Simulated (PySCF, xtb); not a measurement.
C₃H₂F₄, SMILES F/C=C/C(F)(F)F.

GFN2-xTB in xtb at its own geometry gives an orbital gap of 5.21 eV and a dipole moment of 1.52 D.

Geometry optimised at B3LYP-D3(BJ)/def2-SVP.

**Question.** What does HF/def2-TZVP in PySCF give? (Estimate from the structure and the level; the computed values follow.)

**Answer.** gap 14.72 eV (levels -11.46 and 3.26 eV), dipole 1.28 D.
